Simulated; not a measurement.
`C[O][GaH][OH]` + `[Br][Mg][Br]` → `C[O][Ga]([OH])[Br]` + `[MgH][Br]`  (redistribution)

Isolated molecules relaxed with PBE0-D4/def2-TZVP; ΔE leaves out vibrations. CCSD(T)/CBS adds triple-zeta CCSD(T) − MP2 to the extrapolated MP2 energy (def2 sets, frozen cores). DFT in def2-TZVPP. B3LYP here is the variant with VWN-RPA as its local correlation; programs differ in this. HSE06 is defined as in plane-wave codes. For Br, Ga, Mg outer-core shells are correlated without core-valence functions, which leaves a few kJ/mol of doubt a bond. Scalar relativity is left out up to krypton. Each species was taken in one conformer, which may not be the lowest.

`C[O][GaH][OH]`:

Z-matrix (Å, degrees):
```
C
O 1 1.409
H 1 1.096 2 109.6
H 1 1.096 2 113.1 3 -120.9
H 1 1.095 2 109.6 3 118.3
Ga 2 1.770 1 123.0 3 120.3
O 6 1.786 2 112.7 1 0.1
H 6 1.546 2 121.2 1 -179.9
H 7 0.959 6 114.5 2 179.9
```

`[Br][Mg][Br]`:

Cartesian coordinates in Å:
```
Br 2.230 -0.101 -0.630
Mg 0.000 0.001 0.000
Br -2.231 0.100 0.629
```

`C[O][Ga]([OH])[Br]`:

```xyz
9

C     1.396   -0.044    0.770
O     0.184    0.579    0.409
Ga   -1.029   -0.137   -0.657
O    -2.501    0.774   -1.014
Br   -0.728   -2.190   -1.566
H     2.236    0.587    0.464
H     1.434   -0.166    1.857
H     1.525   -1.031    0.311
H    -2.516    1.628   -0.573
```

`[MgH][Br]`:

```xyz
3

Mg    0.170    0.017   -0.135
Br   -1.658   -0.170    1.313
H     1.488    0.153   -1.178
```

```tsv
level	ΔE (kJ/mol)	difference from CCSD(T)/CBS
LDA (SPW92)	76.2	-7.7
r2SCAN-D4	83.4	-0.5
B97M-V	67.5	-16.4
r2SCAN0-D4	83.7	-0.2
HSE06-D4	77.9	-6.0
CAM-B3LYP-D4	81.2	-2.7
PBE-QIDH	80.2	-3.7
PBE	78.0	-5.9
B3LYP	83.2	-0.7
r2SCANh	84.4	0.5
HSE06	80.4	-3.5
LC-ωPBE	84.9	1.0
HF/def2-SVP	85.0	1.1
SCS-MP2/def2-TZVPP	77.6	-6.3
CCSD/def2-TZVPP	76.8	-7.1
CCSD/CBS(def2)	85.9	2.0
CCSD(T)/CBS	83.9	0
```

Largest T1 diagnostic among the species: 0.015.

In def2-TZVPP, CCSD(T) changes the Hartree–Fock value by −9.9 kJ/mol (the triples alone add −2.1 kJ/mol) and MP2 changes it by −6.8 kJ/mol. From BLYP to BHLYP (50 % exact exchange), in def2-TZVPP and without D4, ΔE moves by +3.7 kJ/mol.

CCSD(T)/CBS has its own doubt, a few kJ/mol and more with outer-core shells, so smaller differences from it don't rank the levels.

Wall times of runs on species here (3 to 9 atoms): LC-wPBE/def2-TZVPP single point (4 runs), 0.81 to 9 s each on 2 to 4 threads; B3LYP-D4/def2-TZVPP single point (4 runs), 1 to 17 s each on 2 to 4 threads; CCSD(T)/def2-TZVPP single point (4 runs), 2.1 to 7.5 s each on 2 to 4 threads, plus one NVIDIA H100 GPU for 2 of the runs; PBE0-D4/def2-TZVP vibrational analysis (4 runs), 9.5 s to 9.2 min each on 2 to 4 threads, plus one NVIDIA H100 GPU for 2 of the runs. They ran on AMD EPYC 7R13 or Arm Neoverse V1 (where recorded). Some hosts and some GPUs were shared, and the program was a development build.
